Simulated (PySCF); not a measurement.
C4H9O, charge -1, singlet, at a GFN2-xTB geometry (a state made from the parent by changing its charge). Base run: MP2/def2-SV(P) in PySCF.

Here is a job for PySCF.
```python
from pyscf import gto, scf, mp

mol = gto.M(
    atom='''
C     2.332188   -0.102224    0.030007
C     0.870629   -0.440326   -0.248995
C    -0.058866    0.758330   -0.162425
C    -1.563589    0.264713   -0.208188
O    -1.904385   -0.581487    0.711625
H     2.700374    0.631651   -0.688668
H     2.440838    0.319133    1.028525
H     2.962160   -0.991019   -0.037132
H     0.501031   -1.168336    0.476973
H     0.784252   -0.890412   -1.243046
H     0.098950    1.271254    0.790926
H     0.134277    1.469103   -0.976678
H    -2.173948    1.249276   -0.213414
H    -1.695027   -0.121713   -1.292883
''',
    basis='def2-sv(p)',
    charge=-1,
    spin=0,
    verbose=4,
)

mf = scf.RHF(mol)
mf.kernel()

pt = mp.MP2(mf, frozen=5)
pt.kernel()
print('E(MP2) = %.10f' % pt.e_tot)
```

The base run was repeated with changes; each row names its change, and settings that it needs were set with it.

```csv
change,basis functions,E (Eh),MP2 correlation (Eh),SCF-reference HOMO (eV),SCF-reference HOMO-LUMO gap (eV)
base,88,-232.01629,-0.70464,-2.60,11.11
basis = STO-3G,34,-228.69243,-0.23929,3.58,17.91
basis = 3-21G,63,-230.68712,-0.48909,-1.71,13.07
basis = 6-31G,63,-231.90104,-0.49625,-2.36,12.61
basis = pcseg-0,63,-231.31748,-0.50024,-2.24,11.41
basis = 6-31G*,88,-232.20772,-0.70723,-2.43,12.78
basis = 6-31+G*,108,-232.24962,-0.72583,-3.13,8.08
basis = pcseg-1,115,-232.23035,-0.77822,-2.84,10.89
basis = def2-SVP,115,-232.11019,-0.77375,-2.60,11.11
basis = 6-31G**,115,-232.28342,-0.76791,-2.44,12.79
basis = cc-pVDZ,115,-232.29811,-0.77643,-2.52,11.28
basis = pc-1,115,-232.23297,-0.77812,-2.84,11.02
basis = 6-311G**,144,-232.39357,-0.82422,-2.72,10.58
```

Totals compare only among sets that treat the same electrons; sets with core potentials leave the core out.
